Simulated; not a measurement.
```yaml
crystal:
  periodic: [false, false, false]
  atoms:
    - {symbol: C, position_ang: [-1.160232, 0.506860, 1.051048]}
    - {symbol: C, position_ang: [-0.245652, 0.980013, -0.071013]}
    - {symbol: Ga, position_ang: [0.903871, -0.426907, -0.808577]}
    - {symbol: S, position_ang: [0.890962, -2.504636, -0.090056]}
    - {symbol: Br, position_ang: [2.380967, 0.011385, -2.518976]}
    - {symbol: H, position_ang: [-1.836222, -0.284071, 0.717630]}
    - {symbol: H, position_ang: [-0.593526, 0.111405, 1.897319]}
    - {symbol: H, position_ang: [-1.778938, 1.326068, 1.428095]}
    - {symbol: H, position_ang: [-0.816613, 1.390736, -0.909304]}
    - {symbol: H, position_ang: [0.417088, 1.784425, 0.262312]}
    - {symbol: H, position_ang: [1.838284, -2.895289, -0.958479]}
basis:
  gaussian: {orbitals: x2c-TZVPPall, final_grid: {core_spheres: 5, valence_spheres: 4, degree: 11}}
magnetization: {spin_polarized: false, initial_magnetization: 2}
hamiltonian: {xc: {name: r2SCANh}, dispersion: d3bjatm}
output: {forces: true}
```

```sh
$ dft run in.yaml --threads 4 --pin off --events-out ev --progress --plain --max-ram 10444MiB
```

Shortened log:

```
Functional definition: r2SCANh
1789 factors; their error is unknown
mean field evaluation 1: about -136836.6408 eV, gradient 6.9e1 eV
mean field evaluation 2: about -136788.5882 eV, gradient 1.3e2 eV
mean field evaluation 4: about -136842.1499 eV, gradient 3.5e1 eV
mean field evaluation 8: about -136848.0076 eV, gradient 1.0e1 eV
mean field evaluation 16: about -136836.6782 eV, gradient 6.9e1 eV
mean field evaluation 32: about -136848.8625 eV, gradient 1.2e-4 eV
mean field -136848.86250758 eV, -5029.1029376630 hartree, gradient 1.3e-5 eV, S^2 2.000000; 12 other end points of the search recorded, 0 dependent functions left out
reference -136848.86252199 eV, -5029.1029381925 hartree; 51, 49 occupied and 233, 235 virtual orbitals, 1789 factors
Total energy: -136848.95235710 eV, -5029.1062395718 hartree
Relativity: scalar
Atom 0 at    -1.160232     0.506860     1.051048 Å, force     0.307560    -0.266904    -0.212143 eV/Å
Atom 1 at    -0.245652     0.980013    -0.071013 Å, force    -0.866272     1.141721     0.645128 eV/Å
Atom 2 at     0.903871    -0.426907    -0.808577 Å, force     0.210831     1.161816    -0.428303 eV/Å
Atom 3 at     0.890962    -2.504636    -0.090056 Å, force    -0.020047    -1.489816     0.286045 eV/Å
Atom 4 at     2.380967     0.011385    -2.518976 Å, force     0.140434    -0.144317    -0.235592 eV/Å
Atom 5 at    -1.836222    -0.284071     0.717630 Å, force    -0.031662     0.050817    -0.060457 eV/Å
Atom 6 at    -0.593526     0.111405     1.897319 Å, force     0.034727     0.091259    -0.017740 eV/Å
Atom 7 at    -1.778938     1.326068     1.428095 Å, force     0.063485     0.034434    -0.114845 eV/Å
Atom 8 at    -0.816613     1.390736    -0.909304 Å, force     0.048419    -0.333164    -0.009058 eV/Å
Atom 9 at     0.417088     1.784425     0.262312 Å, force     0.083909    -0.337921     0.035961 eV/Å
Atom 10 at     1.838284    -2.895289    -0.958479 Å, force     0.028615     0.092074     0.111004 eV/Å
Dipole moment:    -0.301898    -0.131002     0.287221 e Å
```

Run time 2.4 min (4 threads of an Arm Neoverse V1 on a shared host); peak host memory 1.8 GiB.
